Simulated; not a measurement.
`[GeH3][SiH]1BO1` + `BCN[SiH3]` → `[SiH3]N[CH2][GeH3]` + `B[SiH]1BO1` at 700 K and 1 bar (redistribution).

Gas-phase electronic energies from the program, PBE0-D4/def2-TZVP geometries. CCSD(T)/CBS adds triple-zeta CCSD(T) − MP2 to the extrapolated MP2 energy (def2 sets, frozen cores). For Ge outer-core shells are correlated without core-valence functions, which leaves a few kJ/mol of doubt a bond. Scalar relativity is left out up to krypton. Each species was taken in one conformer, which may not be the lowest.

```json
{"species": "`[GeH3][SiH]1BO1`", "CCSD(T)/CBS energy (Eh)": "-2468.17523", "H − E (kJ/mol)": "201.0", "S (J/(mol·K))": "453.1"}
{"species": "`BCN[SiH3]`", "CCSD(T)/CBS energy (Eh)": "-411.42157", "H − E (kJ/mol)": "313.8", "S (J/(mol·K))": "468.4"}
{"species": "`[SiH3]N[CH2][GeH3]`", "CCSD(T)/CBS energy (Eh)": "-2463.35379", "H − E (kJ/mol)": "333.3", "S (J/(mol·K))": "508.4"}
{"species": "`B[SiH]1BO1`", "CCSD(T)/CBS energy (Eh)": "-416.22533", "H − E (kJ/mol)": "182.0", "S (J/(mol·K))": "400.4"}
```

H − E and S are ideal-gas, rigid-rotor, harmonic terms from PBE0-D4/def2-TZVP, for one conformer and one mirror image of each species. 1 Eh = 2625.50 kJ/mol, R = 8.31446 J/(mol·K).

Q: By hand: ΔE, ΔH, ΔS and ΔG.

A: ΔE = (-2463.35379) + (-416.22533) − (-2468.17523) − (-411.42157) = 0.01768 Eh = 46.4 kJ/mol. Δ(H − E) = 333.3 + 182.0 − 201.0 − 313.8 = 0.5, so ΔH = 46.9 kJ/mol. ΔS = 508.4 + 400.4 − 453.1 − 468.4 = -12.7 J/(mol·K). ΔG = 46.9 − 700 × (-12.7)/1000 = 55.8 kJ/mol.

Q: By hand: the equilibrium constant, and the temperature at which ΔG would vanish if ΔH and ΔS stayed fixed.

A: log₁₀ K = −ΔG/(RT ln 10) = -4.2. ΔH and −TΔS have one sign here, so there is no such temperature.

The number of gas molecules stays the same, so ΔS is small and ΔH decides. A doubt of 5 kJ/mol in ΔE shifts log₁₀ K by 0.4 here. Other conformers and mirror images would add mixing entropy, several J/(mol·K) or more a flexible species. Modes under 60 cm⁻¹, often nearly free rotors, make the harmonic entropy too high. These are equilibria of isolated gas molecules and say nothing of rates. Largest T1 diagnostic: 0.021 (customary marks: 0.02 for closed shells, 0.045 for open ones).

ΔS is within the doubt of such terms, so its sign, and with it that verdict, could turn.

Wall-clock times of runs on species here (8 to 13 atoms): PBE0-D4/def2-TZVP relaxation (4 runs), 17 to 52 s each; PBE0-D4/def2-TZVP vibrational analysis (4 runs), 37 s to 2.3 min each. They ran on 2 to 4 threads of various AMD EPYC, Arm Neoverse and Intel Xeon processors (where recorded). Some hosts were shared, so the times are rough. The program was a development build.
